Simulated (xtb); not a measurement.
Species: C3H4Si, SMILES `C#CC=[SiH2]` (charge 0, multiplicity 1).

Problem. Give a relaxed geometry from GFN2-xTB in xtb.

Solution. This is not unique; one that fits is the end point of this relaxation (other conformers can exist; outside a Z-matrix the atoms follow the SMILES, hydrogens last).
Cartesian coordinates (Å) in one orientation:
```xyz
8

C     -1.974     1.106     0.243
C     -0.992     0.424     0.387
C      0.139    -0.376     0.582
Si     1.426    -0.583    -0.609
H     -2.830     1.699     0.118
H      0.187    -0.882     1.539
H      2.578    -1.433    -0.339
H      1.467     0.045    -1.921
```
